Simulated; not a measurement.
The geometry is a symmetric top (two equal second moments of its nuclear charge) and had no frequency check at the DFT level, so a distortion to lower symmetry isn't ruled out.

Species: cyclo[22]carbon `c1c#cc#cc#cc#cc#cc#cc#cc#cc#cc#cc#1` (charge 0, multiplicity 1).

All values below come from an electronic-structure code with CAM-B3LYP-D3(BJ)/def2-SVP. No frequencies were computed at this level.

Input:
```yaml
crystal:
  periodic: [false, false, false]
  atoms:
    - { symbol: C, position_ang: [-4.288806, 1.296943, -0.00483] }
    - { symbol: C, position_ang: [-3.749687, 2.452711, -0.004766] }
    - { symbol: C, position_ang: [-2.906778, 3.409765, -0.004803] }
    - { symbol: C, position_ang: [-1.82839, 4.09059, -0.003537] }
    - { symbol: C, position_ang: [-0.601872, 4.440019, -0.001823] }
    - { symbol: C, position_ang: [0.673411, 4.429752, -0.00225] }
    - { symbol: C, position_ang: [1.894146, 4.060632, -0.000147] }
    - { symbol: C, position_ang: [2.961432, 3.362529, 0.001818] }
    - { symbol: C, position_ang: [3.788784, 2.391996, 0.00263] }
    - { symbol: C, position_ang: [4.309173, 1.227677, 0.004128] }
    - { symbol: C, position_ang: [4.480442, -0.036095, 0.003375] }
    - { symbol: C, position_ang: [4.288772, -1.296934, 0.005304] }
    - { symbol: C, position_ang: [3.749659, -2.45271, 0.005578] }
    - { symbol: C, position_ang: [2.906781, -3.409797, 0.003586] }
    - { symbol: C, position_ang: [1.828388, -4.090625, 0.003833] }
    - { symbol: C, position_ang: [0.601873, -4.440059, 0.002674] }
    - { symbol: C, position_ang: [-0.673406, -4.429773, 0.001769] }
    - { symbol: C, position_ang: [-1.894133, -4.060625, -0.000099] }
    - { symbol: C, position_ang: [-2.961401, -3.362495, -0.001926] }
    - { symbol: C, position_ang: [-3.788754, -2.391961, -0.002173] }
    - { symbol: C, position_ang: [-4.30916, -1.227649, -0.003638] }
    - { symbol: C, position_ang: [-4.480473, 0.036109, -0.004503] }
basis:
  gaussian: { orbitals: def2-svp }
hamiltonian:
  xc: cam_b3lyp
  dispersion: d3bj
relax:
  max_steps: 150
```

Output:

```
[...]
reference -22762.52608711 eV, -836.5074047069 hartree; 66, 66 occupied and 242, 242 virtual orbitals, 3673 factors
relax step  14: F+E_penalty+E_count = -22763.12459109 eV  Δ(F+E_penalty+E_count) = -6.043e-3 eV  max|allowed force component| = 4.551e-1 eV/Å  Δτ_max = 0.0071 Å  (59 SCF iters, accepted)
these checks for a lower state are left out or cut short: starts, cluster_reference, orbital_swaps, neighbouring_geometries, increment
3673 factors; integrals over basis functions are off by at most 1.7e-4 eV
981 factors; integrals over basis functions are off by at most 3.9e-7 eV
mean field evaluation 128: about -22762.5650 eV, gradient 7.0e-3 eV
mean field -22762.56499366 eV, -836.5088344964 hartree, gradient 2.9e-5 eV, S^2 0.000000; 0 other end points of the search recorded, 0 dependent functions left out
reference -22762.56519081 eV, -836.5088417413 hartree; 66, 66 occupied and 242, 242 virtual orbitals, 3673 factors
relax step  15: F+E_penalty+E_count = -22763.16407413 eV  Δ(F+E_penalty+E_count) = -3.948e-2 eV  max|allowed force component| = 1.047e0 eV/Å  Δτ_max = 0.0217 Å  (60 SCF iters, accepted)
these checks for a lower state are left out or cut short: starts, cluster_reference, orbital_swaps, neighbouring_geometries, increment
3673 factors; integrals over basis functions are off by at most 1.7e-4 eV
981 factors; integrals over basis functions are off by at most 3.8e-7 eV
mean field -22762.78057378 eV, -836.5167569197 hartree, gradient 2.5e-5 eV, S^2 0.000000; 0 other end points of the search recorded, 0 dependent functions left out
reference -22762.78077100 eV, -836.5167641673 hartree; 66, 66 occupied and 242, 242 virtual orbitals, 3673 factors
relax step  16: F+E_penalty+E_count = -22763.37951842 eV  Δ(F+E_penalty+E_count) = -2.154e-1 eV  max|allowed force component| = 1.773e0 eV/Å  Δτ_max = 0.0610 Å  (59 SCF iters, accepted)
these checks for a lower state are left out or cut short: starts, cluster_reference, orbital_swaps, neighbouring_geometries, increment
3673 factors; integrals over basis functions are off by at most 2.2e-4 eV
981 factors; integrals over basis functions are off by at most 3.8e-7 eV
mean field -22760.62540519 eV, -836.4375559348 hartree, gradient 1.4e-5 eV, S^2 0.000000; 0 other end points of the search recorded, 0 dependent functions left out
reference -22760.62560300 eV, -836.4375632042 hartree; 66, 66 occupied and 242, 242 virtual orbitals, 3673 factors
relax step  17: F+E_penalty+E_count = -22761.22311381 eV  Δ(F+E_penalty+E_count) = +2.156e0 eV  max|allowed force component| = 6.908e0 eV/Å  Δτ_max = 0.1955 Å  (48 SCF iters, rejected (line search))
these checks for a lower state are left out or cut short: starts, cluster_reference, orbital_swaps, neighbouring_geometries, increment
3673 factors; integrals over basis functions are off by at most 2.1e-4 eV
981 factors; integrals over basis functions are off by at most 4.8e-7 eV
mean field -22763.22111438 eV, -836.5329464881 hartree, gradient 1.2e-5 eV, S^2 0.000000; 0 other end points of the search recorded, 0 dependent functions left out
reference -22763.22131289 eV, -836.5329537832 hartree; 66, 66 occupied and 242, 242 virtual orbitals, 3673 factors
relax step  18: F+E_penalty+E_count = -22763.81650531 eV  Δ(F+E_penalty+E_count) = -4.370e-1 eV  max|allowed force component| = 1.539e0 eV/Å  Δτ_max = 0.0949 Å  (51 SCF iters, accepted)
these checks for a lower state are left out or cut short: starts, cluster_reference, orbital_swaps, neighbouring_geometries, increment
3673 factors; integrals over basis functions are off by at most 2.1e-4 eV
981 factors; integrals over basis functions are off by at most 4.6e-7 eV
mean field evaluation 160: about -22763.2102 eV, gradient 4.0e-1 eV
mean field -22763.21077211 eV, -836.5325664167 hartree, gradient 1.7e-5 eV, S^2 0.000000; 0 other end points of the search recorded, 0 dependent functions left out
reference -22763.21097215 eV, -836.5325737680 hartree; 66, 66 occupied and 242, 242 virtual orbitals, 3673 factors
relax step  19: F+E_penalty+E_count = -22763.79953360 eV  Δ(F+E_penalty+E_count) = +1.697e-2 eV  max|allowed force component| = 1.889e0 eV/Å  Δτ_max = 0.0952 Å  (46 SCF iters, rejected (line search))
these checks for a lower state are left out or cut short: starts, cluster_reference, orbital_swaps, neighbouring_geometries, increment
3673 factors; integrals over basis functions are off by at most 2.1e-4 eV
981 factors; integrals over basis functions are off by at most 5.2e-7 eV
mean field -22763.38097028 eV, -836.5388210840 hartree, gradient 2.4e-5 eV, S^2 0.000000; 0 other end points of the search recorded, 0 dependent functions left out
reference -22763.38116936 eV, -836.5388284001 hartree; 66, 66 occupied and 242, 242 virtual orbitals, 3673 factors
relax step  20: F+E_penalty+E_count = -22763.97412918 eV  Δ(F+E_penalty+E_count) = -1.576e-1 eV  max|allowed force component| = 3.437e-1 eV/Å  Δτ_max = 0.0318 Å  (44 SCF iters, accepted)
these checks for a lower state are left out or cut short: starts, cluster_reference, orbital_swaps, neighbouring_geometries, increment
3673 factors; integrals over basis functions are off by at most 2.1e-4 eV
981 factors; integrals over basis functions are off by at most 5.1e-7 eV
mean field -22763.38481820 eV, -836.5389624926 hartree, gradient 1.1e-5 eV, S^2 0.000000; 0 other end points of the search recorded, 0 dependent functions left out
reference -22763.38501757 eV, -836.5389698190 hartree; 66, 66 occupied and 242, 242 virtual orbitals, 3673 factors
relax step  21: F+E_penalty+E_count = -22763.97708358 eV  Δ(F+E_penalty+E_count) = -2.954e-3 eV  max|allowed force component| = 4.557e-1 eV/Å  Δτ_max = 0.0217 Å  (46 SCF iters, accepted)
these checks for a lower state are left out or cut short: starts, cluster_reference, orbital_swaps, neighbouring_geometries, increment
3673 factors; integrals over basis functions are off by at most 2.0e-4 eV
981 factors; integrals over basis functions are off by at most 4.1e-7 eV
mean field -22763.32808357 eV, -836.5368775333 hartree, gradient 2.4e-5 eV, S^2 0.000000; 0 other end points of the search recorded, 0 dependent functions left out
reference -22763.32828199 eV, -836.5368848252 hartree; 66, 66 occupied and 242, 242 virtual orbitals, 3673 factors
relax step  22: F+E_penalty+E_count = -22763.92190754 eV  Δ(F+E_penalty+E_count) = +5.518e-2 eV  max|allowed force component| = 1.002e0 eV/Å  Δτ_max = 0.0741 Å  (48 SCF iters, rejected (line search))
these checks for a lower state are left out or cut short: starts, cluster_reference, orbital_swaps, neighbouring_geometries, increment
3673 factors; integrals over basis functions are off by at most 2.1e-4 eV
981 factors; integrals over basis functions are off by at most 5.0e-7 eV
mean field evaluation 192: about -22763.3862 eV, gradient 1.8e-5 eV
mean field -22763.38619588 eV, -836.5390131214 hartree, gradient 1.8e-5 eV, S^2 0.000000; 0 other end points of the search recorded, 0 dependent functions left out
reference -22763.38639478 eV, -836.5390204306 hartree; 66, 66 occupied and 242, 242 virtual orbitals, 3673 factors
relax step  23: F+E_penalty+E_count = -22763.97920345 eV  Δ(F+E_penalty+E_count) = -2.120e-3 eV  max|allowed force component| = 6.153e-1 eV/Å  Δτ_max = 0.0207 Å  (46 SCF iters, accepted)
these checks for a lower state are left out or cut short: starts, cluster_reference, orbital_swaps, neighbouring_geometries, increment
3673 factors; integrals over basis functions are off by at most 2.0e-4 eV
981 factors; integrals over basis functions are off by at most 4.5e-7 eV
mean field -22763.38735314 eV, -836.5390556499 hartree, gradient 1.8e-5 eV, S^2 0.000000; 0 other end points of the search recorded, 0 dependent functions left out
reference -22763.38755210 eV, -836.5390629614 hartree; 66, 66 occupied and 242, 242 virtual orbitals, 3673 factors
relax step  24: F+E_penalty+E_count = -22763.98028071 eV  Δ(F+E_penalty+E_count) = -1.077e-3 eV  max|allowed force component| = 1.034e-1 eV/Å  Δτ_max = 0.0191 Å  (44 SCF iters, accepted)
these checks for a lower state are left out or cut short: starts, cluster_reference, orbital_swaps, neighbouring_geometries, increment
3673 factors; integrals over basis functions are off by at most 2.1e-4 eV
981 factors; integrals over basis functions are off by at most 4.9e-7 eV
mean field -22763.39473577 eV, -836.5393269565 hartree, gradient 2.5e-5 eV, S^2 0.000000; 0 other end points of the search recorded, 0 dependent functions left out
reference -22763.39493483 eV, -836.5393342717 hartree; 66, 66 occupied and 242, 242 virtual orbitals, 3673 factors
relax step  25: F+E_penalty+E_count = -22763.98742602 eV  Δ(F+E_penalty+E_count) = -7.145e-3 eV  max|allowed force component| = 6.095e-2 eV/Å  Δτ_max = 0.0149 Å  (45 SCF iters, accepted)
these checks for a lower state are left out or cut short: starts, cluster_reference, orbital_swaps, neighbouring_geometries, increment
3673 factors; integrals over basis functions are off by at most 2.1e-4 eV
981 factors; integrals over basis functions are off by at most 4.9e-7 eV
mean field -22763.39561910 eV, -836.5393594181 hartree, gradient 2.6e-5 eV, S^2 0.000000; 0 other end points of the search recorded, 0 dependent functions left out
reference -22763.39581806 eV, -836.5393667299 hartree; 66, 66 occupied and 242, 242 virtual orbitals, 3673 factors
relax step  26: F+E_penalty+E_count = -22763.98848554 eV  Δ(F+E_penalty+E_count) = -1.060e-3 eV  max|allowed force component| = 1.867e-2 eV/Å  Δτ_max = 0.0097 Å  (45 SCF iters, accepted)
these checks for a lower state are left out or cut short: starts, cluster_reference, orbital_swaps, neighbouring_geometries, increment
3673 factors; integrals over basis functions are off by at most 2.1e-4 eV
981 factors; integrals over basis functions are off by at most 4.8e-7 eV
mean field -22763.39566916 eV, -836.5393612578 hartree, gradient 1.5e-5 eV, S^2 0.000000; 0 other end points of the search recorded, 0 dependent functions left out
reference -22763.39586814 eV, -836.5393685702 hartree; 66, 66 occupied and 242, 242 virtual orbitals, 3673 factors
relax step  27: F+E_penalty+E_count = -22763.98850304 eV  Δ(F+E_penalty+E_count) = -1.750e-5 eV  max|allowed force component| = 1.431e-2 eV/Å  Δτ_max = 0.0059 Å  (45 SCF iters, accepted)
these checks for a lower state are left out or cut short: starts, cluster_reference, orbital_swaps, neighbouring_geometries, increment
3673 factors; integrals over basis functions are off by at most 2.1e-4 eV
981 factors; integrals over basis functions are off by at most 4.8e-7 eV
mean field evaluation 224: about -22763.3952 eV, gradient 3.8e-1 eV
mean field -22763.39570332 eV, -836.5393625131 hartree, gradient 1.7e-5 eV, S^2 0.000000; 0 other end points of the search recorded, 0 dependent functions left out
reference -22763.39590229 eV, -836.5393698254 hartree; 66, 66 occupied and 242, 242 virtual orbitals, 3673 factors
relax step  28: F+E_penalty+E_count = -22763.98854565 eV  Δ(F+E_penalty+E_count) = -4.261e-5 eV  max|allowed force component| = 2.170e-3 eV/Å  Δτ_max = 0.0035 Å  (45 SCF iters, accepted)
3673 factors; integrals over basis functions are off by at most 2.1e-4 eV
981 factors; integrals over basis functions are off by at most 4.8e-7 eV
mean field -22763.39570332 eV, -836.5393625131 hartree, gradient 1.7e-5 eV, S^2 0.000000; 1 other end points of the search recorded, 0 dependent functions left out
reference -22763.39590229 eV, -836.5393698254 hartree; 66, 66 occupied and 242, 242 virtual orbitals, 3673 factors
Total energy: -22763.98874463 eV, -836.5611563794 hartree
Atom 0 at    -4.328016     1.342878    -0.004806 Å, force    -0.000675    -0.002014     0.000093 eV/Å
Atom 1 at    -3.823867     2.463259    -0.004874 Å, force     0.001298     0.002170    -0.000513 eV/Å
Atom 2 at    -2.915478     3.470118    -0.004653 Å, force    -0.000771    -0.000534     0.000378 eV/Å
Atom 3 at    -1.885627     4.140096    -0.004057 Å, force     0.000573    -0.000145    -0.000102 eV/Å
Atom 4 at    -0.577002     4.495646    -0.002935 Å, force    -0.000197    -0.000003     0.000270 eV/Å
Atom 5 at     0.651587     4.502112    -0.001579 Å, force    -0.000252    -0.000289     0.000080 eV/Å
Atom 6 at     1.944562     4.093342     0.000078 Å, force    -0.000572     0.000775    -0.000275 eV/Å
Atom 7 at     2.981575     3.434516     0.001463 Å, force     0.000241    -0.000969    -0.000113 eV/Å
Atom 8 at     3.848268     2.391585     0.002734 Å, force     0.001254     0.000529    -0.000053 eV/Å
Atom 9 at     4.364936     1.276895     0.003632 Å, force    -0.001460     0.000320     0.000002 eV/Å
Atom 10 at     4.530478    -0.068998     0.004372 Å, force     0.001313    -0.001773     0.000455 eV/Å
Atom 11 at     4.362812    -1.286123     0.004904 Å, force    -0.001058     0.001895    -0.000313 eV/Å
Atom 12 at     3.774551    -2.507931     0.005026 Å, force     0.000544    -0.001468     0.000236 eV/Å
Atom 13 at     2.975452    -3.441164     0.004831 Å, force    -0.000207     0.001342    -0.000107 eV/Å
Atom 14 at     1.819986    -4.150952     0.004067 Å, force    -0.000613    -0.000810    -0.000253 eV/Å
Atom 15 at     0.643071    -4.503582     0.002962 Å, force     0.000777     0.000540     0.000138 eV/Å
Atom 16 at    -0.712709    -4.475842     0.001438 Å, force    -0.000047     0.000060    -0.000423 eV/Å
Atom 17 at    -1.893305    -4.135774    -0.000108 Å, force    -0.000155     0.000228     0.000741 eV/Å
Atom 18 at    -3.018820    -3.379378    -0.001536 Å, force     0.000432    -0.000797    -0.000238 eV/Å
Atom 19 at    -3.828189    -2.455063    -0.002670 Å, force    -0.000670     0.001039     0.000037 eV/Å
Atom 20 at    -4.366432    -1.210383    -0.003686 Å, force     0.000332    -0.000995    -0.000156 eV/Å
Atom 21 at    -4.547836     0.004745    -0.004402 Å, force    -0.000088     0.000899     0.000117 eV/Å
Dipole moment:    -0.000035     0.000705    -0.000000 e Å
```

Cost: very roughly 21 core-minutes.
